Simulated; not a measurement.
A set of 12 reactions (group exchange), with CCSD(T)/CBS values in kJ/mol:

```csv
reaction,ΔE
`C=CBCl` + `CBF` → `CB(F)BCl` + `C=C`,57.3
`C[S][GeH3]` + `C=CN=C` → `C=N[C](=C)[GeH3]` + CH₃SH,59.6
`C#CCCCCC` + `OCO` → `CCC(O)O` + `C#CCCC`,-21.4
`C#CCCCCC` + `CCCCCO` → `CCCCCCCCCCO` + `C#C`,24.4
`C[S][Mg][NH2]` + `C[CH2][Mg][NH2]` → `C[CH](C)[Mg][NH2]` + `[NH2][Mg][SH]`,-22.1
`C=C(N)[SiH2][SiH3]` + `BC(=C)Cl` → `BC(=C)[SiH2][SiH3]` + `C=C(N)Cl`,-2.1
`[Cl][In]([Cl])[SeH]` + `C=C` → `C=[CH][In]([Cl])[Cl]` + H₂Se,114.0
`C[O][Sc]([NH2])[OH]` + `OBSCO` → `CB(O)SCO` + `[NH2][Sc]([OH])[OH]`,-97.2
`[SiH3]N[SiH2][SeH]` + `C=C(S)Cl` → `[SiH3]N[SiH2]S` + `C=C(Cl)[SeH]`,2.9
`C#CC[SiH3]` + `C#CS` → `[SiH3]C#CS` + `C#CC`,-46.1
`C=NB[SeH]` + `C=CCl` → `C=C(Cl)[SeH]` + `BN=C`,102.6
`F[SiH2]C[SiH](F)F` + `C#N` → `N#C[SiH](F)F` + `C[SiH2]F`,-13.8
```

Isolated molecules relaxed with PBE0-D4/def2-TZVP; ΔE leaves out vibrations. CCSD(T)/CBS is the MP2 limit (def2-TZVPP, def2-QZVPP) plus CCSD(T) − MP2 in def2-TZVPP, frozen cores. This one scheme is used for every species. Functionals use def2-TZVPP. B3LYP here is the variant with VWN-RPA as its local correlation; programs differ in this. def2 core potentials past Kr. For Ge, In, Mg, Sc, Se outer-core shells are correlated without core-valence functions, which leaves a few kJ/mol of doubt a bond. Scalar relativity is left out up to krypton. Each species was taken in one conformer, which may not be the lowest.

Task: Give the mean, mean absolute and largest difference (level minus CCSD(T)/CBS, kJ/mol) for: PBE-D4, PBE0-D4, B3LYP-D4, B2PLYP, PBE, r2SCAN, PBE0, HF/def2-TZVPP, SCS-MP2/def2-TZVPP, MP2/def2-QZVPP, SCS-MP2/def2-QZVPP, HF/CBS(def2), MP2/CBS(def2), CCSD/CBS(def2). (Best estimate.)

Result: Computed: 
| level | mean | mean absolute | largest |
| --- | --- | --- | --- |
| PBE-D4 | 1.4 | 3.2 | 12.0 |
| PBE0-D4 | 2.1 | 2.5 | 10.7 |
| B3LYP-D4 | 2.0 | 3.4 | 9.8 |
| B2PLYP | 1.4 | 4.3 | 13.3 |
| PBE | 2.0 | 4.7 | 20.0 |
| r2SCAN | 1.5 | 3.7 | 14.7 |
| PBE0 | 2.7 | 4.1 | 18.3 |
| HF/def2-TZVPP | 5.2 | 9.5 | 19.7 |
| SCS-MP2/def2-TZVPP | -0.7 | 3.6 | 6.1 |
| MP2/def2-QZVPP | -0.4 | 2.6 | 8.3 |
| SCS-MP2/def2-QZVPP | 0.0 | 3.0 | 5.8 |
| HF/CBS(def2) | 5.2 | 9.5 | 20.1 |
| MP2/CBS(def2) | 0.2 | 2.5 | 7.9 |
| CCSD/CBS(def2) | 0.6 | 1.0 | 2.7 |

The largest T1 diagnostic in the set is 0.016, for `BN=C` (customary mark 0.02).

CCSD(T)/CBS is a level of theory with its own doubt, and the functionals carry their triple-zeta basis error, so these figures describe this set and don't rank the functionals.

Wall-clock times of runs on species here (3 to 33 atoms): PBE-D4/def2-TZVPP single point (45 runs), 0.35 to 14 s each on 2 to 10 threads, plus one NVIDIA H100 GPU for 5 of the runs; B3LYP-D4/def2-TZVPP single point (45 runs), 0.35 to 40 s each on 2 to 10 threads, plus one NVIDIA H100 GPU for 5 of the runs; PBE0-D4/def2-TZVP relaxation (45 runs), 1.3 s to 5.4 min each on 2 to 10 threads, plus one NVIDIA H100 GPU for 5 of the runs; PBE0-D4/def2-TZVP vibrational analysis (33 runs), 3.6 s to 3.7 min each on 2 to 4 threads, plus one NVIDIA H100 GPU for one of the runs. They ran on various AMD EPYC, Arm Neoverse and Intel Xeon processors (where recorded). Some hosts and some GPUs were shared, and the program was a development build.
